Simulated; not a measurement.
Correlation energies from several functionals, in hartree. Species: Rg [Rn] 5f14 6d10 7s1; Tc [Kr] 4d5 5s2. Calculated with a radial shooting solver on a logarithmic mesh with Libxc functionals: non-relativistic Kohn-Sham, exchange-only LDA, spin-polarised, spherical densities, point nucleus. Every spin shell is full or empty, so the densities are truly spherical. Functionals are evaluated on that one density, not self-consistently.

| functional | Rg | Tc |
|---|---|---|
| PW92 | -12.082 | -3.9328 |
| VWN5 | -12.129 | -3.9507 |
| PBE | -7.3444 | -2.1413 |
| PBEsol | -8.1585 | -2.4399 |
| P86 | -8.2068 | -2.4399 |
| PW91 | -7.8438 | -2.3206 |
| OP (B88) | -6.1156 | -1.9999 |
| TPSS | -7.3376 | -2.1429 |
| B95 | -9.1853 | -2.5911 |
| Tao-Mo | -7.2164 | -2.0588 |

Of two timed runs behind this, the shorter needed 0.2 s of wall time and the longer 0.35 s, on one thread (processor not recorded).
